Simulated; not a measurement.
Reactions of `CB(F)BCl`.

Program: an electronic-structure code. Geometries: PBE0-D4/def2-TZVP. ΔE: electronic, gas phase. CCSD(T)/CBS adds triple-zeta CCSD(T) − MP2 to the extrapolated MP2 energy (def2 sets, frozen cores). This one scheme is used for every species. Functionals use def2-TZVPP. Elements past krypton have def2 core potentials. For Ga, I outer-core shells are correlated without core-valence functions, which leaves a few kJ/mol of doubt a bond. Scalar relativity is left out up to krypton. One conformer a species, not always the lowest. Close contacts that the SMILES don't draw, and that count in the energies: Cl···Al 2.55 Å in `[CH3][Al]([CH3])[O]BCl`.

```
                                                              reaction  B2PLYP (kJ/mol)  HF/CBS(def2) (kJ/mol)  PBE-D4 (kJ/mol)  CCSD(T)/CBS(def2) (kJ/mol)
                             `CB(F)BCl` + `N=C=O` → `O=C=NBCl` + `CBF`             -142                   -148             -130                        -134
                         `CB(F)BCl` + silanol → `CB(F)O[SiH3]` + `BCl`             -177                   -193             -160                        -174
                                 `CB(F)BCl` + `CI` → `CB(F)I` + `CBCl`             -153                   -150             -153                        -152
                             `CB(F)BCl` + ethanol → `CCOB(C)F` + `BCl`             -181                   -190             -165                        -178
                                     `CB(F)BCl` + NH₃ → `NBCl` + `CBF`             -170                   -173             -160                        -163
`CB(F)BCl` + `[CH3][Al]([CH3])[OH]` → `[CH3][Al]([CH3])[O]BCl` + `CBF`             -190                   -190             -186                        -192
          `CB(F)BCl` + `[SiH3][GaH2]` → `CB(F)[SiH3]` + `Cl[BH][GaH2]`               33                     38               31                          30
                 `CB(F)BCl` + `B[SiH](O)F` → `B[SiH](F)BCl` + `CB(O)F`              -51                    -41              -65                         -51
                         `CB(F)BCl` + acetaldehyde → `O=CCBCl` + `CBF`              -36                    -35              -32                         -35
             `CB(F)BCl` + `C[SiH2]C(N)F` → `CB(F)C(N)F` + `C[SiH2]BCl`              -16                    -18              -18                         -17
```

Largest T1 diagnostic: 0.018, for `N=C=O`.

Wall-clock times of runs on species here (4 to 14 atoms): PBE-D4/def2-TZVPP single point (27 runs), 0.6 to 5.5 s each on 2 to 4 threads, plus one NVIDIA H100 GPU for 2 of the runs; PBE0-D4/def2-TZVPP single point (27 runs), 0.46 to 6.5 s each on 2 to 4 threads, plus one NVIDIA H100 GPU for 2 of the runs; CCSD(T)/def2-TZVPP single point (27 runs), 1.1 s to 3.5 min each on 2 to 4 threads, plus one NVIDIA H100 GPU for 3 of the runs; PBE0-D4/def2-TZVP vibrational analysis (23 runs), 3.1 s to 4.7 min each on 2 to 4 threads. They ran on various AMD EPYC, Arm Neoverse and Intel Xeon processors (where recorded). Some hosts and some GPUs were shared, and the program was a development build.
